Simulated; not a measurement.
Program: an electronic-structure code.

Input:

```yaml
crystal:
  lattice:
    - [7.67918, 0.0, 0.0]
    - [0.0, 7.67918, 0.0]
    - [0.0, 0.0, 19.219735]
  atoms:
    - { symbol: H, position: [0.409392, 0.0, 0.0520299] }
    - { symbol: H, position: [0.090608, 0.0, 0.0520299] }
    - { symbol: H, position: [0.909392, 0.0, 0.0520299] }
    - { symbol: H, position: [0.590608, 0.0, 0.0520299] }
    - { symbol: H, position: [0.409392, 0.5, 0.0520299] }
    - { symbol: H, position: [0.090608, 0.5, 0.0520299] }
    - { symbol: H, position: [0.909392, 0.5, 0.0520299] }
    - { symbol: H, position: [0.590608, 0.5, 0.0520299] }
    - { symbol: Si, position: [0.25, 0.0, 0.0970617] }
    - { symbol: Si, position: [0.75, 0.0, 0.0970617] }
    - { symbol: Si, position: [0.25, 0.5, 0.0970617] }
    - { symbol: Si, position: [0.75, 0.5, 0.0970617] }
    - { symbol: Si, position: [0.24993423, 0.24993039, 0.16481149] }
    - { symbol: Si, position: [0.75014191, 0.24992473, 0.1647019] }
    - { symbol: Si, position: [0.24994966, 0.74993947, 0.17027976] }
    - { symbol: Si, position: [0.74997744, 0.74985336, 0.17049925] }
    - { symbol: Si, position: [-0.00031042, 0.24874869, 0.23375566] }
    - { symbol: Si, position: [0.50038088, 0.24919954, 0.23356167] }
    - { symbol: Si, position: [0.00037111, 0.74972755, 0.2438306] }
    - { symbol: Si, position: [0.49953015, 0.74983497, 0.24374557] }
    - { symbol: Si, position: [0.00139236, 0.01026972, 0.31068043] }
    - { symbol: Si, position: [0.4984195, 0.01062317, 0.3103226] }
    - { symbol: Si, position: [0.00029414, 0.48836579, 0.31016571] }
    - { symbol: Si, position: [0.49952897, 0.48858845, 0.31011538] }
    - { symbol: Si, position: [0.25014921, 0.09147168, 0.37468263] }
    - { symbol: Si, position: [0.74968037, 0.09154526, 0.37281998] }
    - { symbol: Si, position: [0.25001654, 0.40691051, 0.37379121] }
    - { symbol: Si, position: [0.74988373, 0.40769377, 0.37308246] }
    - { symbol: Cl, position: [0.74800035, 0.00235919, 0.47516843] }
    - { symbol: Cl, position: [0.24928188, 0.50642192, 0.47477309] }
    - { symbol: Cl, position: [0.74909257, 0.49725486, 0.47515366] }
    - { symbol: H, position: [0.25106247, 1.02414837, 0.44776055] }
basis:
  ecutwfc: 420.0
kpoints:
  mp_grid: { grid: [2, 2, 1] }
hamiltonian:
  xc: pbe
  pseudopotentials: { kind: paw, paw: { folder: soft_1 } }
scf:
  occupations: { method: gaussian, width: 0.02 }
  lower_state_search: "off"
neb:
  images: 5
  f_tol: 0.05
  initial_path: idpp
  max_iterations: 30
  constraints: [{ sites: [0, 1, 2, 3, 4, 5, 6, 7, 8, 9, 10, 11] }]
  final_atoms:
    - { symbol: H, position: [0.409392, 0.0, 0.0520299] }
    - { symbol: H, position: [0.090608, 0.0, 0.0520299] }
    - { symbol: H, position: [0.909392, 0.0, 0.0520299] }
    - { symbol: H, position: [0.590608, 0.0, 0.0520299] }
    - { symbol: H, position: [0.409392, 0.5, 0.0520299] }
    - { symbol: H, position: [0.090608, 0.5, 0.0520299] }
    - { symbol: H, position: [0.909392, 0.5, 0.0520299] }
    - { symbol: H, position: [0.590608, 0.5, 0.0520299] }
    - { symbol: Si, position: [0.25, 0.0, 0.0970617] }
    - { symbol: Si, position: [0.75, 0.0, 0.0970617] }
    - { symbol: Si, position: [0.25, 0.5, 0.0970617] }
    - { symbol: Si, position: [0.75, 0.5, 0.0970617] }
    - { symbol: Si, position: [0.25014189, 0.24992473, 0.1647019] }
    - { symbol: Si, position: [0.74993421, 0.24993039, 0.16481149] }
    - { symbol: Si, position: [0.24997742, 0.74985336, 0.17049925] }
    - { symbol: Si, position: [0.74994964, 0.74993947, 0.17027976] }
    - { symbol: Si, position: [0.00038086, 0.24919954, 0.23356167] }
    - { symbol: Si, position: [0.49968956, 0.24874869, 0.23375566] }
    - { symbol: Si, position: [-0.00046987, 0.74983497, 0.24374557] }
    - { symbol: Si, position: [0.50037109, 0.74972755, 0.2438306] }
    - { symbol: Si, position: [-0.00158052, 0.01062317, 0.3103226] }
    - { symbol: Si, position: [0.50139234, 0.01026972, 0.31068043] }
    - { symbol: Si, position: [-0.00047105, 0.48858845, 0.31011538] }
    - { symbol: Si, position: [0.50029412, 0.48836579, 0.31016571] }
    - { symbol: Si, position: [0.24968035, 0.09154526, 0.37281998] }
    - { symbol: Si, position: [0.75014919, 0.09147168, 0.37468263] }
    - { symbol: Si, position: [0.24988371, 0.40769377, 0.37308246] }
    - { symbol: Si, position: [0.75001652, 0.40691051, 0.37379121] }
    - { symbol: Cl, position: [0.74928186, -0.49357808, 0.47477309] }
    - { symbol: Cl, position: [0.24909255, 0.49725486, 0.47515366] }
    - { symbol: Cl, position: [0.74928186, 0.50642192, 0.47477309] }
    - { symbol: H, position: [0.75106245, 1.02414837, 0.44776055] }
  order_check: true
```

Command:

```bash
$ dft run input.yaml --threads 2 --pin off --max-ram 5120MiB --backend cpu --events-out ev --progress --plain --runs-dir out
```

Task: What happens?

Result: The program refused the input.

```
Error: invalid value for `neb.final_atoms`: atoms 28 and 30 coincide, 0.00e0 Å apart — within crystal.symmetry.tolerance (1e-5 of a cell vector) on every axis, the bar that crystal.atoms meet: set the two apart
```
